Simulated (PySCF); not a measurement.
Someone meant to run B3LYP/6-31+G*, IEF-PCM(water) (PySCF) on C$_{2}$H$_{7}$B, singlet, at a GFN2-xTB geometry.

Input for PySCF:
```python
from pyscf import gto, scf, dft, solvent

mol = gto.M(
    atom='''
B    -0.32960737   -0.46433755    0.02902187
H    -1.00848811   -1.42071734    0.08879719
C     1.10491209   -0.50218458    0.66878393
H     1.11827030   -1.00161341    1.63596923
H     1.57301423    0.47277188    0.78160674
H     1.75461731   -1.09513994    0.02283895
C    -0.87862326    0.82097116   -0.68870862
H    -1.61438174    1.29269815   -0.03518667
H    -1.41022015    0.59032624   -1.61026310
H    -0.12250801    1.57064274   -0.90932353
''',
    basis='6-31+g*',
    verbose=3,
)

mf = dft.RKS(mol)
mf.xc = 'b3lyp'
mf.PCM()
mf.kernel()
```

The log (banner, timings and long lists left out):

```
converged SCF energy = -105.281170008758
```

### Question
Diagnose this run.

### Answer
mf.PCM() returns a new object, which wasn't kept. The run ends without an error, but with the wrong result: -105.28117 Eh against -105.28242 Eh for the correct input (0.79 kcal/mol). Mend: mf = mf.PCM().
```diff
 mf.xc = 'b3lyp'
-mf.PCM()
+mf = mf.PCM()
+mf.with_solvent.method = 'IEF-PCM'
+mf.with_solvent.eps = 78.3553
 mf.kernel()
```
